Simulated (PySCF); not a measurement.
# Mayer bond orders and bond lengths

Species: C6H5NOS.
Atom-mapped SMILES: `[OH:1][c:2]1[cH:3][nH:4][c:5]2[cH:6][cH:7][s:8][c:9]12` (hydrogens: H10 on O1; H11 on C3; H12 on N4; H13 on C6; H14 on C7)

Geometry (GFN2-xTB, Å), atoms numbered from 1 in this order:
```
atom  x, y, z in Å
O1     2.4427   -1.5089   -0.3964
C2     1.5066   -0.5504   -0.1503
C3     1.7701    0.7600    0.1730
N4     0.5879    1.4385    0.3518
C5    -0.4412    0.5781    0.1458
C6    -1.8537    0.5910    0.1599
C7    -2.3519   -0.6344   -0.1417
S8    -1.1431   -1.8413   -0.4517
C9     0.1025   -0.6706   -0.1692
H10    1.9918   -2.3368   -0.5952
H11    2.7188    1.2420    0.2851
H12    0.5137    2.4109    0.5941
H13   -2.4639    1.4484    0.3786
H14   -3.3809   -0.9270   -0.2060
```

Bond orders from the PBE0/pcSseg-1 density (PySCF). One conformer (not necessarily the lowest) at the GFN2-xTB geometry, without solvent, vibrations or thermal averaging.

(1) Where do the orders between heavy atoms depart from those drawn in the SMILES?

(2) Set the Mayer orders of the bonds beside their lengths.

## Answers

(1) The largest departure is 0.442, at S8–C9 (drawn aromatic, 1.058), counting aromatic bonds as 1.5. The bonds drawn aromatic range from 1.06 to 1.60.

(2) 
```csv
bond,drawn as,length (Å),Mayer order
O1–C2,single,1.362,1.086
C2–C3,aromatic,1.375,1.546
C3–N4,aromatic,1.375,1.122
N4–C5,aromatic,1.357,1.084
C5–C6,aromatic,1.413,1.221
C6–C7,aromatic,1.357,1.602
C7–S8,aromatic,1.736,1.128
S8–C9,aromatic,1.733,1.058
C9–C2,aromatic,1.409,1.271
C9–C5,aromatic,1.398,1.297
O1–H10,single,0.963,0.946
C3–H11,single,1.070,0.961
N4–H12,single,1.005,0.934
C6–H13,single,1.075,0.958
C7–H14,single,1.072,0.950
```

By pair of heavy elements: C–C: lowest C5–C6 (1.221, 1.413 Å), highest C6–C7 (1.602, 1.357 Å). C–N: lowest N4–C5 (1.084, 1.357 Å), highest C3–N4 (1.122, 1.375 Å); in 1 of the 1 pairs the longer bond (by over 0.003 Å) has the higher order (by 0.02 or more). C–S: lowest S8–C9 (1.058, 1.733 Å), highest C7–S8 (1.128, 1.736 Å); in 1 of the 1 pairs the longer bond (by over 0.003 Å) has the higher order (by 0.02 or more).

Task: Sum the orders of all bonds at each heavy atom with more than one neighbour and set the sums beside the valence in the SMILES.

Result: O1 2.032 (drawn 2), C2 3.903 (drawn 4), C3 3.629 (drawn 4), N4 3.140 (drawn 3), C5 3.602 (drawn 4), C6 3.781 (drawn 4), C7 3.680 (drawn 4), S8 2.186 (drawn 2), C9 3.626 (drawn 4). Orders between atoms that aren't bonded are not in these sums.

For a closed shell the Mayer order of atoms A and B is Σ (PS)μν (PS)νμ over the basis functions μ on A and ν on B, with P the density and S the overlap matrix.

Timing: the PBE0/pcSseg-1 NMR shielding run behind this (14 atoms in its input) needed 31 s on one thread of Arm Neoverse V1, with a peak memory of 0.83 GiB. The host was shared, so the time is rough.
